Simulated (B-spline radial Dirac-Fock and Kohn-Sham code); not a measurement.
EELS cross sections of the Fl O1 edge

System: atomic flerovium, configuration [Rn] 5f14 6d10 7s2 7p2 (predicted ground configuration). The computed values come from an atomic code on a B-spline grid: the first Born approximation with generalised oscillator strengths from a Dirac-Hartree-Slater potential (longitudinal and transverse terms; continuum final states only, so no white lines or fine structure). The edge is taken at 865.0 eV (orbital energy of the model).

Input of the calculation (task.json; shells as n, l, electrons):

```json
{"items": [{
  "Z": 114,
  "q": 0,
  "cfg": [[1, 0, 2], [2, 0, 2], [2, 1, 6], [3, 0, 2], [3, 1, 6], [3, 2, 10], [4, 0, 2], [4, 1, 6], [4, 2, 10], [4, 3, 14], [5, 0, 2], [5, 1, 6], [5, 2, 10], [5, 3, 14], [6, 0, 2], [6, 1, 6], [6, 2, 10], [7, 0, 2], [7, 1, 2]],
  "A": 290,
  "rrms": 6.1036,
  "do": "eels",
  "beams": [[60, 10], [60, 50], [60, 100], [80, 5], [80, 20], [80, 50], [100, 5], [100, 10], [100, 20], [100, 50], [120, 10], [120, 100], [200, 5], [300, 20]]
}]}
```

Launch: `python xray2_run.py task.json out`

Generalised oscillator strength df/dE of the whole subshell in 10⁻³ per eV, against momentum transfer:

| q (1/a₀) | 6 eV above | 65 eV above | 250 eV above | 300 eV above |
| --- | --- | --- | --- | --- |
| 0.0400 | 0.292 | 0.265 | 0.193 | 0.179 |
| 0.0527 | 0.292 | 0.265 | 0.193 | 0.179 |
| 0.0695 | 0.292 | 0.265 | 0.193 | 0.179 |
| 0.0916 | 0.292 | 0.265 | 0.193 | 0.179 |
| 0.121 | 0.292 | 0.266 | 0.193 | 0.179 |
| 0.159 | 0.293 | 0.266 | 0.193 | 0.179 |
| 0.210 | 0.293 | 0.266 | 0.193 | 0.179 |
| 0.277 | 0.294 | 0.267 | 0.194 | 0.180 |
| 0.365 | 0.296 | 0.269 | 0.194 | 0.180 |
| 0.481 | 0.300 | 0.271 | 0.196 | 0.181 |
| 0.634 | 0.305 | 0.276 | 0.198 | 0.184 |
| 0.836 | 0.316 | 0.284 | 0.202 | 0.187 |
| 1.10 | 0.335 | 0.299 | 0.210 | 0.194 |
| 1.45 | 0.369 | 0.326 | 0.223 | 0.205 |
| 1.91 | 0.433 | 0.383 | 0.248 | 0.227 |
| 2.52 | 0.551 | 0.511 | 0.295 | 0.267 |
| 3.33 | 0.755 | 0.815 | 0.392 | 0.348 |
| 4.39 | 1.03 | 1.47 | 0.606 | 0.523 |
| 5.78 | 1.13 | 2.41 | 1.02 | 0.876 |
| 7.62 | 0.722 | 2.64 | 1.42 | 1.27 |
| 10.0 | 0.152 | 1.41 | 1.03 | 0.993 |
| 13.2 | 0.00407 | 0.262 | 0.250 | 0.261 |
| 17.5 | 0.00122 | 0.00668 | 0.00879 | 0.00993 |
| 23.0 | 0.00188 | 0.00446 | 0.00459 | 0.00470 |
| 30.3 | 0.000107 | 0.000901 | 0.00109 | 0.00116 |
| 40.0 | 2.82e-05 | 3.65e-05 | 4.11e-05 | 4.22e-05 |

As q goes to zero the values tend to the optical oscillator strength. At 300 eV above the edge the largest value on this grid is at q = 7.62 per a₀; a free electron at rest would take up the loss of 1165 eV at q = 9.25 per a₀, where the Bethe ridge forms once the loss is well above the edge energy.
